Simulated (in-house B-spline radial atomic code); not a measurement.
Ionisation energies along the 34-electron series, configuration [Ar] 3d10 4s2 4p4, as differences of self-consistent energies. Dirac energy differences include first-order Breit, QED and recoil terms. NIST's values go from ground level to ground level; the uncertainty of those that are theory runs from under 0.1 % in few-electron ions to several per cent in heavy many-electron ones. Computed with a B-spline radial code for spherical atoms: Dirac-Hartree-Fock, average of the configuration, finite nuclei.

```tsv
ion	configuration after	ionisation energy (eV)	IE/(q+1)² (eV)	Breit and QED recoil part (eV)	tabulated value (eV)	tabulated kind	computed minus tabulated (eV)
Cf64+	[Ar] 3d10 4s2 4p3	4639.5	1.0981	-7.0765	4494	tabulated theory	146
Es65+	[Ar] 3d10 4s2 4p3	4778.3	1.0969	-7.4004	4620	tabulated theory	158
Fm66+	[Ar] 3d10 4s2 4p3	4919.5	1.0959	-7.7361	4760	tabulated theory	159
Md67+	[Ar] 3d10 4s2 4p3	5063.1	1.095	-8.0842	4890	tabulated theory	173
No68+	[Ar] 3d10 4s2 4p3	5209.1	1.0941	-8.4449	5030	tabulated theory	179
Lr69+	[Ar] 3d10 4s2 4p3	5357.7	1.0934	-8.8187	5160	tabulated theory	198
Rf70+	[Ar] 3d10 4s2 4p3	5508.8	1.0928	-9.2061	5300	tabulated theory	209
Db71+	[Ar] 3d10 4s2 4p3	5662.4	1.0923	-9.6077	5450	tabulated theory	212
Sg72+	[Ar] 3d10 4s2 4p3	5818.6	1.0919	-10.024	5590	tabulated theory	229
Bh73+	[Ar] 3d10 4s2 4p3	5977.5	1.0916	-10.455	5740	tabulated theory	238
Hs74+	[Ar] 3d10 4s2 4p3	6139.1	1.0914	-10.902	5880	tabulated theory	259
Mt75+	[Ar] 3d10 4s2 4p3	6303.4	1.0913	-11.366	6030	tabulated theory	273
```

Where a p, d or f electron is removed, the computed value is a mean over both j, so it misses the tabulated one by a part of the spin-orbit splitting; averaging over terms and missing correlation add to the gap, relatively most at low charge.

Run times: 24 timed runs behind this took 0.41 to 0.96 s of wall time each (median 0.57 s), on one thread (processor not recorded).
